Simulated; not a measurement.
Isolated molecules relaxed with PBE0-D4/def2-TZVP; ΔE leaves out vibrations. CCSD(T)/CBS adds triple-zeta CCSD(T) − MP2 to the extrapolated MP2 energy (def2 sets, frozen cores). This one scheme is used for every species. One conformer a species, not always the lowest.

Reaction (formal exchange of groups at a C–N bond): `NC(=S)[SiH2]O` + CH₄ → `CC(=S)[SiH2]O` + NH₃

`NC(=S)[SiH2]O`:

Z-matrix (Å, degrees):
```
Si
O 1 1.658
C 1 1.875 2 104.2
H 1 1.482 2 111.5 3 -118.1
H 1 1.482 2 111.6 3 118.1
H 2 0.958 1 119.8 3 179.7
S 3 1.644 1 114.5 2 180.0
N 3 1.330 1 119.6 2 0.0
H 8 1.010 3 120.1 1 -180.0
H 8 1.008 3 120.3 1 -0.0
```

CH₄:

```xyz
5

C     0.000    0.000    0.000
H     0.623    0.538   -0.713
H     0.547   -0.131    0.934
H    -0.260   -0.976   -0.409
H    -0.910    0.569    0.189
```

`CC(=S)[SiH2]O`:

Cartesian coordinates in Å:
```
C 1.586 -0.584 0.223
C 0.392 -0.061 -0.495
S 0.358 0.194 -2.096
Si -1.189 0.342 0.472
O -2.316 0.885 -0.578
H 1.890 0.125 1.002
H 2.424 -0.766 -0.450
H 1.326 -1.512 0.745
H -0.858 1.368 1.496
H -1.640 -0.895 1.164
H -1.972 0.904 -1.484
```

NH₃:

Cartesian coordinates in Å:
```
N 0.161 -0.067 0.221
H 0.541 0.717 -0.293
H 0.077 -0.838 -0.430
H -0.778 0.188 0.502
```

| species | CCSD(T)/CBS(def2) energy (Eh) |
| --- | --- |
| `NC(=S)[SiH2]O` | -857.83711 |
| CH₄ | -40.46206 |
| `CC(=S)[SiH2]O` | -841.77262 |
| NH₃ | -56.50880 |

(1) Work out ΔE.

Largest T1 diagnostic among the species: 0.017.

Answers

(1) ΔE = (-841.77262) + (-56.50880) − (-857.83711) − (-40.46206) = 0.01775 Eh = +11.1 kcal/mol.

In def2-TZVPP, CCSD(T) changes the Hartree–Fock value by −3.1 kcal/mol (the triples alone add −0.0 kcal/mol) and MP2 changes it by −2.4 kcal/mol.

Wall times of runs on species here (4 to 11 atoms): PBE0-D4/def2-TZVPP single point (4 runs), 0.25 to 2.3 s each; PBE0-D4/def2-TZVP vibrational analysis (3 runs), 1.7 s to 2 min each; PBE0-D4/def2-TZVP relaxation (4 runs), 0.85 to 24 s each; CCSD(T)/def2-TZVPP single point (4 runs), 0.55 to 55 s each. They ran on 2 to 4 threads of various AMD EPYC and Intel Xeon processors (where recorded). Some hosts were shared, and the program was a development build.
